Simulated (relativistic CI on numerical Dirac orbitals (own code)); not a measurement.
## Electric-dipole transitions in Ts108+

These numbers are calculated, not measured: Dirac-Coulomb-Breit CI, orbitals from a KLI potential per configuration, model QED, unscaled Slater integrals (own radial code, finite nucleus).

Configuration list (outside the closed core 1s2): 2s²2p⁵, 2s2p⁶, 2s²2p⁴3s, 2s²2p⁴3p, 2s²2p⁴3d, 2p⁶3s, 2s2p⁵3s, 2s²2p⁴4s, 2p⁶3p, 2s²2p³3s², 2s²2p⁴4p, 2p⁶3d, 2s²2p⁴4d, 2s2p⁵3p, 2s²2p⁴4f, 2s²2p³3s3p. Levels of other configurations are missing.

| λ vac (nm) | Lower | Upper | A (s⁻¹) | E lower (Ry) | E upper (Ry) |
| --- | --- | --- | --- | --- | --- |
| 0.03208 | 2s²2p⁵ ²P°3/2 [1] | 2s²2p⁴3d ²P3/2 [89] | 1.42e+16 | 0.00 | 2840.80 |
| 0.03209 | 2s²2p⁵ ²P°3/2 [1] | 2s²2p⁴3d ²F5/2 [88] | 8.65e+15 | 0.00 | 2840.01 |
| 0.03211 | 2s²2p⁵ ²P°3/2 [1] | 2s²2p⁴3d ⁴F5/2 [86] | 5.65e+15 | 0.00 | 2838.36 |
| 0.03548 | 2s²2p⁵ ²P°3/2 [1] | 2s2p⁵3p ²D5/2 [72] | 4.87e+15 | 0.00 | 2568.33 |
| 0.03744 | 2s²2p⁵ ²P°1/2 [2] | 2s²2p⁴4d ²D3/2 [145] | 6.51e+15 | 1047.86 | 3482.09 |
| 0.03754 | 2s²2p⁵ ²P°3/2 [1] | 2s²2p⁴4d ²D5/2 [45] | 4.53e+15 | 0.00 | 2427.25 |
| 0.04928 | 2s²2p⁵ ²P°1/2 [2] | 2s²2p⁴3d ²P1/2 [104] | 1.91e+16 | 1047.86 | 2897.05 |
| 0.04929 | 2s²2p⁵ ²P°1/2 [2] | 2s²2p⁴3d ²D3/2 [103] | 1.93e+16 | 1047.86 | 2896.69 |
| 0.04930 | 2s²2p⁵ ²P°3/2 [1] | 2s²2p⁴3d ²D5/2 [25] | 5.71e+15 | 0.00 | 1848.26 |
| 0.04947 | 2s²2p⁵ ²P°3/2 [1] | 2s²2p⁴3d ²P3/2 [24] | 1.33e+16 | 0.00 | 1842.03 |
| 0.04947 | 2s²2p⁵ ²P°3/2 [1] | 2s²2p⁴3d ²D5/2 [23] | 1.25e+16 | 0.00 | 1841.92 |
| 0.06293 | 2s²2p⁵ ²P°3/2 [1] | 2s²2p⁴3s ²P3/2 [5] | 2.72e+15 | 0.00 | 1448.11 |
| 0.08127 | 2s²2p⁴3s ⁴P5/2 [4] | 2s2p⁵3s ²P°3/2 [71] | 1.98e+15 | 1446.35 | 2567.57 |
| 0.08147 | 2s²2p⁴3p ⁴D°7/2 [10] | 2s2p⁵3p ²D5/2 [94] | 2.28e+15 | 1765.40 | 2883.87 |
| 0.08155 | 2s²2p⁴3p ²D°5/2 [7] | 2s2p⁵3p ²D3/2 [75] | 2.55e+15 | 1464.53 | 2581.94 |
| 0.08209 | 2s²2p⁵ ²P°3/2 [1] | 2s2p⁶ ²S1/2 [3] | 3.35e+15 | 0.00 | 1110.08 |
| 0.08253 | 2s²2p⁴3p ⁴D°7/2 [10] | 2s2p⁵3p ⁴D7/2 [90] | 1.43e+15 | 1765.40 | 2869.58 |
| 0.08254 | 2s²2p⁴3s ⁴P5/2 [4] | 2s2p⁵3s ⁴P°5/2 [68] | 1.54e+15 | 1446.35 | 2550.37 |
| 0.08256 | 2s²2p⁴3p ²D°5/2 [7] | 2s2p⁵3p ²D5/2 [72] | 1.56e+15 | 1464.53 | 2568.33 |
| 0.13808 | 2s²2p⁴3p ⁴D°7/2 [10] | 2s²2p⁴4d ⁴F9/2 [42] | 9.58e+14 | 1765.40 | 2425.37 |
| 0.13810 | 2s²2p⁴3p ²D°5/2 [11] | 2s²2p⁴4d ²F7/2 [43] | 7.41e+14 | 1765.56 | 2425.43 |
| 0.13836 | 2s²2p⁴3p ²P°3/2 [14] | 2s²2p⁴4d ²D5/2 [52] | 8.56e+14 | 1777.01 | 2435.62 |
| 0.14106 | 2s²2p⁴3d ²G7/2 [84] | 2s²2p⁴4f ²H°9/2 [149] | 1.99e+15 | 2837.64 | 3483.64 |
| 0.14138 | 2s²2p⁴3d ²F7/2 [15] | 2s²2p⁴4f ²G°9/2 [47] | 1.99e+15 | 1784.03 | 2428.57 |
| 0.14142 | 2s²2p⁴3d ²F5/2 [16] | 2s²2p⁴4f ²F°5/2 [49] | 8.28e+14 | 1784.55 | 2428.90 |
| 0.14146 | 2s²2p⁴3d ²F5/2 [16] | 2s²2p⁴4f ²G°7/2 [48] | 1.52e+15 | 1784.55 | 2428.74 |
| 0.14147 | 2s²2p⁴3d ²D3/2 [19] | 2s²2p⁴4f ²F°5/2 [53] | 1.92e+15 | 1794.17 | 2438.32 |
| 0.14150 | 2s²2p⁴3d ⁴D3/2 [17] | 2s²2p⁴4f ²F°5/2 [49] | 1.11e+15 | 1784.89 | 2428.90 |
| 0.15116 | 2s²2p⁴3d ²G9/2 [98] | 2s²2p⁴4f ²H°11/2 [157] | 1.96e+15 | 2891.12 | 3493.97 |
| 0.15116 | 2s²2p⁴3d ⁴D7/2 [97] | 2s²2p⁴4f ⁴F°9/2 [155] | 1.91e+15 | 2890.77 | 3493.60 |
| 0.15138 | 2s²2p⁴3d ⁴F9/2 [20] | 2s²2p⁴4f ⁴G°11/2 [54] | 1.96e+15 | 1836.91 | 2438.89 |
| 0.15139 | 2s²2p⁴3d ²F7/2 [21] | 2s²2p⁴4f ²G°9/2 [55] | 1.71e+15 | 1837.07 | 2438.99 |
| 0.15177 | 2s²2p⁴3d ²D5/2 [25] | 2s²2p⁴4f ²F°7/2 [59] | 1.94e+15 | 1848.26 | 2448.68 |
| 0.15181 | 2s²2p⁴3d ²P1/2 [22] | 2s²2p⁴4f ²D°3/2 [57] | 1.30e+15 | 1839.10 | 2439.35 |
| 0.15254 | 2s²2p⁴3d ²P3/2 [24] | 2s²2p⁴4f ²D°5/2 [58] | 1.32e+15 | 1842.03 | 2439.44 |
| 0.15255 | 2s²2p⁴3d ²D5/2 [23] | 2s²2p⁴4f ²F°7/2 [56] | 1.48e+15 | 1841.92 | 2439.28 |
| 0.18205 | 2s²2p⁴3p ⁴D°7/2 [10] | 2s²2p⁴4s ⁴P5/2 [26] | 4.58e+14 | 1765.40 | 2265.96 |
| 0.28049 | 2s²2p⁴3s ²P3/2 [5] | 2s²2p⁴3p ²P°3/2 [13] | 1.94e+14 | 1448.11 | 1772.99 |
| 0.28429 | 2s²2p⁴3s ²S1/2 [6] | 2s²2p⁴3p ²P°3/2 [14] | 2.32e+14 | 1456.47 | 1777.01 |
| 0.28522 | 2s²2p⁴3p ²D°5/2 [7] | 2s²2p⁴3d ²F7/2 [15] | 1.98e+14 | 1464.53 | 1784.03 |
| 0.28547 | 2s²2p⁴3s ⁴P5/2 [4] | 2s²2p⁴3p ²D°5/2 [11] | 1.38e+14 | 1446.35 | 1765.56 |
| 0.28561 | 2s²2p⁴3s ⁴P5/2 [4] | 2s²2p⁴3p ⁴D°7/2 [10] | 2.58e+14 | 1446.35 | 1765.40 |
| 0.28706 | 2s²2p⁴3s ²P3/2 [5] | 2s²2p⁴3p ²D°5/2 [11] | 1.19e+14 | 1448.11 | 1765.56 |
| 0.70345 | 2s²2p⁴4s ⁴P5/2 [26] | 2s²2p⁴4p ⁴D°7/2 [32] | 6.01e+13 | 2265.96 | 2395.50 |
| 0.70374 | 2s²2p⁴4p ²D°5/2 [28] | 2s²2p⁴4d ²F7/2 [36] | 5.54e+13 | 2273.01 | 2402.50 |

Terms are leading LS components. Brackets give the number of a level in order of energy, since labels repeat. The list gives strong lines, with weight on those to low levels, without lines whose two gauges differ by over a factor of 2.5, among the lowest 162 of 234 levels, so that lines to higher ones, which can be the strongest, are missing. Levels whose partners in the same complex of configurations lie outside the list can be far off, and so can their lines. Rates are taken at the computed energies, electric ones in the length gauge.

At this charge energies of transitions that change n are usually good to better than 1 %, and those within a shell (Δn = 0) to a few per cent.

LS names give the leading component of a level, which can be under half, so a name can repeat, a term be missing and a line seem to break the LS rules.

The calculation behind this took 0.71 s of wall time on one thread (processor not recorded).
